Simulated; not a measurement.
All-electron atom: Np14+ in [Xe] 4f14 5d10 6s1.

Method: scalar-relativistic Kohn-Sham, SCAN, spin-polarised, spherical densities, finite nucleus; open shells are filled with parallel spins first (spin-orbit coupling, left out, can overturn this in heavy ions); meta-GGA in the generalised Kohn-Sham scheme; Fermi nuclear charge, rms radius 5.7436 fm; computed with a radial shooting solver on a logarithmic mesh with Libxc functionals.

Energy parts (Ry):
| part | energy |
|---|---|
| total | -57403.2430 |
| kinetic | 67744.8256 |
| electron-nucleus | -144127.7815 |
| Hartree | 19927.9421 |
| exchange-correlation | -948.2291 |

Orbitals (lengths in bohr, moments of r in powers of bohr; <r^-3> diverges for s and p1/2):
1s up: occ. 1; eigenvalue (Ry) -8775.026
1s down: occ. 1; eigenvalue (Ry) -8775.014
2s up: occ. 1; eigenvalue (Ry) -1664.477
2s down: occ. 1; eigenvalue (Ry) -1664.470
2p up: occ. 3; eigenvalue (Ry) -1381.162; <r^-3> 49770
2p down: occ. 3; eigenvalue (Ry) -1381.154; <r^-3> 49770
3s up: occ. 1; eigenvalue (Ry) -435.9976
3s down: occ. 1; eigenvalue (Ry) -435.9933
3p up: occ. 3; eigenvalue (Ry) -357.2217; <r^-3> 12130
3p down: occ. 3; eigenvalue (Ry) -357.2167; <r^-3> 12130
3d up: occ. 5; eigenvalue (Ry) -289.6351; <r^-3> 1332
3d down: occ. 5; eigenvalue (Ry) -289.6284; <r^-3> 1332
4s up: occ. 1; eigenvalue (Ry) -125.2490
4s down: occ. 1; eigenvalue (Ry) -125.2441
4p up: occ. 3; eigenvalue (Ry) -99.40166; <r^-3> 3215
4p down: occ. 3; eigenvalue (Ry) -99.39679; <r^-3> 3215
4d up: occ. 5; eigenvalue (Ry) -73.61104; <r^-3> 323.5
4d down: occ. 5; eigenvalue (Ry) -73.60273; <r^-3> 323.5
4f up: occ. 7; eigenvalue (Ry) -46.54486; <r^-3> 72.68
4f down: occ. 7; eigenvalue (Ry) -46.53290; <r^-3> 72.70
5s up: occ. 1; eigenvalue (Ry) -40.99434
5s down: occ. 1; eigenvalue (Ry) -40.99441
5p up: occ. 3; eigenvalue (Ry) -32.83473; <r^-3> 790.7
5p down: occ. 3; eigenvalue (Ry) -32.83181; <r^-3> 790.9
5d up: occ. 5; eigenvalue (Ry) -24.09191; <r^-3> 69.67
5d down: occ. 5; eigenvalue (Ry) -24.05610; <r^-3> 70.20
6s up: occ. 1; eigenvalue (Ry) -18.20417

The highest occupied level is 6s up at -247.68 eV. Summed over all electrons, <r^2> = 18.59 bohr^2, which gives a Langevin (diamagnetic) susceptibility term of -14.7 x 10^-6 cm^3/mol. Spin moment in Bohr magnetons: 1.

Empty levels of this run are not shown, since the potential may be unsettled where no density lies.

Time and hardware: the run behind this took 0.28 s on one thread (processor not recorded).
